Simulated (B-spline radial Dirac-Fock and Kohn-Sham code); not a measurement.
# How core holes in Cf²⁺ decay

System: the Cf²⁺ ion, [Rn] 5f10.

Level of theory: a relativistic independent-particle model: LDA orbitals of the hole state, radiative multipoles to third order, Auger rates from the Coulomb interaction with a continuum orbital, Dirac-Fock energies; a B-spline atomic structure program.

Partial widths are in eV. Coster-Kronig decay leaves a hole in the same principal shell; its rates are the weakest part of the model, often 1.5 to 2.5 times too large and more for N holes. Holes without an open Auger channel, or with an unreliable SCF state, are not listed.

```
hole  radiative  Auger  Coster-Kronig  total  fluorescence yield  lifetime (fs)
   K        117   2.31              0    119               0.981        0.00552
  L1       3.41   2.33           11.4   17.2               0.198         0.0383
  L2       5.81   3.15           2.49   11.4               0.508         0.0575
  L3       4.80   4.92              0   9.73               0.494         0.0677
  M1      0.172   1.80           18.3   20.3             0.00846         0.0325
  M2      0.182   1.90           13.6   15.7              0.0116         0.0419
  M3      0.205   2.80           8.77   11.8              0.0174         0.0559
  M4      0.279   3.87          0.410   4.56              0.0612          0.144
  M5      0.255   4.17              0   4.42              0.0578          0.149
  N1     0.0113  0.558           14.9   15.5            0.000726         0.0424
  N2     0.0136  0.600           11.7   12.3             0.00110         0.0534
  N3    0.00924  0.689           8.28   8.98             0.00103         0.0733
  N4    0.00641  0.825           5.21   6.05             0.00106          0.109
  N5    0.00494  0.943           5.65   6.60            0.000750         0.0998
  N6   0.000218  0.658              0  0.658            0.000331           1.00
  N7   0.000194  0.737              0  0.737            0.000263          0.893
```

Values without a named source are computed, but for edge energies of neutral atoms, which are taken from tables.
